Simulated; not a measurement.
The numbers below are computed, except where a source is named.
W LXVII, 8 electrons, occupied as [He] 2s2 2p4. Level of theory: scalar-relativistic Kohn-Sham, PBE, spin-polarised, spherical densities, finite nucleus; open shells are filled with parallel spins first (spin-orbit coupling, left out, can overturn this in heavy ions); Fermi nuclear charge, rms radius 5.3658 fm (a radial shooting solver on a logarithmic mesh with Libxc functionals).

Unscreened Slater integrals over Kohn-Sham orbitals (hartree). They are taken over the spin-up orbitals. Empty in this configuration: 3s.

integral,value
"F0(2p,2p)",13.547
"F2(2p,2p)",6.4289
"F0(2p,2s)",12.572
"G1(2p,2s)",7.1696
"F0(2p,1s)",18.417
"G1(2p,1s)",3.6001
"F0(2p,3s)",6.5555
"G1(2p,3s)",0.70691
"F0(2s,2s)",11.965
"F0(2s,1s)",16.957
"G0(2s,1s)",1.7749
"F0(2s,3s)",6.4288
"G0(2s,3s)",0.57097
"F0(1s,1s)",51.884
"F0(1s,3s)",7.6295
"G0(1s,3s)",0.43066
"F0(3s,3s)",5.0231

Derived for the open shells (J is the average intra-shell exchange parameter used in DFT+U). 2p: J = F2/5 = 1.286 hartree.

Time and hardware: the calculation behind this took 0.08 s of wall time on one thread (processor not recorded).
